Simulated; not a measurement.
The gradient vanishes at this geometry of CH7Si2 (point group Cs).

```xyz
10

Si     1.5938     0.0073     0.4283
C      0.0516    -0.5999    -0.3878
Si    -1.6045     0.2121    -0.2841
H      2.7446    -0.8916     0.1504
H      1.9253     1.3771    -0.0555
H      1.3945     0.0936     1.9023
H      0.1149    -1.5110    -0.9813
H     -2.0938     0.5811    -1.6422
H     -1.5225     1.4424     0.5463
H     -2.6037    -0.7110     0.3237
```
Charge 0, spin multiplicity 2.

### Question
Is this stationary point a minimum or a saddle point for PBE0/def2-TZVP, unrestricted? Give the evidence from the Hessian.

### Answer
First-order saddle, 56i cm⁻¹. Modes (cm⁻¹): 56i, 69, 155, 406, 536, 573, 583, 676, 767, 860, 908, 936 (the lowest ones). The lowest imaginary mode moves mainly H4, H5, H6, H7. Stepping along it and relaxing lowers the energy by 0.99 kJ/mol: the bonds are kept (that point against this one: another conformation, H–Si–C–Si torsions 0/120/121° against 0/58/60/120/121/179°), and the point group is then C2v (minimum). At the final point <S²> = 0.75.
